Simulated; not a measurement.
Cost and result for the atomization energy of CH$_{9}$NSSi$_{2}$ (`CS[SiH2][SiH2]N`) (14 atoms, 13 bonds).

```xyz
14

C    -0.642   -2.081   -0.347
S     1.046   -1.562   -0.770
Si    0.655    0.454   -1.380
Si   -0.246    1.592    0.462
N     0.646    0.988    1.797
H    -0.577   -3.115   -0.007
H    -1.056   -1.471    0.457
H    -1.294   -2.036   -1.218
H    -0.256    0.477   -2.559
H     1.982    0.990   -1.780
H    -0.085    3.068    0.342
H    -1.722    1.349    0.525
H     1.068    0.075    1.733
H     0.481    1.272    2.747
```

Total charge 0; spin multiplicity 1. The geometry is a stationary point of PBE0-D4/def2-TZVP. It is one conformer, not always the lowest. Program: an electronic-structure code. All runs use 2 threads of an AMD EPYC 7R13 on a shared host and a share of an NVIDIA H100 80 GB. Times are those of one run each, without the atoms' runs, and a repeat can differ threefold. Electronic energies, without spin–orbit coupling; frozen cores. CCSD(T)/CBS adds CCSD(T) − MP2 in def2-TZVPP to the MP2 limit, and its time is that of the two runs behind it. T1 = 0.011. B3LYP takes the VWN-RPA correlation (the form of Gaussian; ORCA's B3LYP/G).

CCSD(T)/CBS is a level of theory with its own doubt, some kJ/mol a heavy atom from the limit and from the frozen cores, so smaller differences don't rank the functionals.

| level | functions | wall time |
| --- | --- | --- |
| PBE0-D4/def2-TZVPP | 314 | 2 s |
| B3LYP-D4/def2-TZVPP (with forces) | 314 | 2 s |
| r2SCAN-D4/def2-TZVPP (with forces) | 314 | 2.3 s |
| ωB97X-V/def2-TZVPP | 314 | 2.8 s |
| PBE-D4/def2-TZVPP (with forces) | 314 | 3.4 s |
| B2PLYP/def2-TZVPP | 314 | 4.5 s |
| MP2/def2-QZVPP | 594 | 6.5 s |
| ωB97M-V/def2-TZVPP (with forces) | 314 | 7.5 s |
| CCSD(T)/def2-TZVPP | 314 | 9 s |
| CCSD(T)/CBS(def2) | – | 16 s |

**Question.** What atomization energy does each give, and how far from CCSD(T)/CBS? (Estimate.)

**Answer.** The calculation gave: 
| level | atomization (kcal/mol) | difference from CCSD(T)/CBS | per bond |
| --- | --- | --- | --- |
| PBE0-D4/def2-TZVPP | 1099.1 | -5.2 | -0.4 |
| B3LYP-D4/def2-TZVPP (with forces) | 1104.0 | -0.3 | 0.0 |
| r2SCAN-D4/def2-TZVPP (with forces) | 1102.2 | -2.1 | -0.2 |
| ωB97X-V/def2-TZVPP | 1111.7 | 7.4 | 0.6 |
| PBE-D4/def2-TZVPP (with forces) | 1110.1 | 5.8 | 0.4 |
| B2PLYP/def2-TZVPP | 1086.4 | -17.9 | -1.4 |
| MP2/def2-QZVPP | 1093.4 | -10.9 | -0.8 |
| ωB97M-V/def2-TZVPP (with forces) | 1107.1 | 2.8 | 0.2 |
| CCSD(T)/def2-TZVPP | 1071.5 | -32.8 | -2.5 |
| CCSD(T)/CBS(def2) | 1104.3 | 0.0 | 0.0 |

The D4 term adds +14.2 kcal/mol with B3LYP and +7.6 kcal/mol with PBE0; it sums over pairs of atoms, weighted by their polarisabilities, and B3LYP, whose exchange is more repulsive, gets the larger term. In def2-TZVPP, CCSD(T) changes the Hartree–Fock value by +268.6 kcal/mol (the triples alone add +14.0 kcal/mol) and MP2 changes it by +271.1 kcal/mol; breaking electron pairs costs correlation energy, which Hartree–Fock lacks. From PBE to PBE0 (25 % exact exchange), in def2-TZVPP and without D4, the atomization energy moves by −9.7 kcal/mol: exact exchange takes away binding that semilocal exchange gives to molecules.
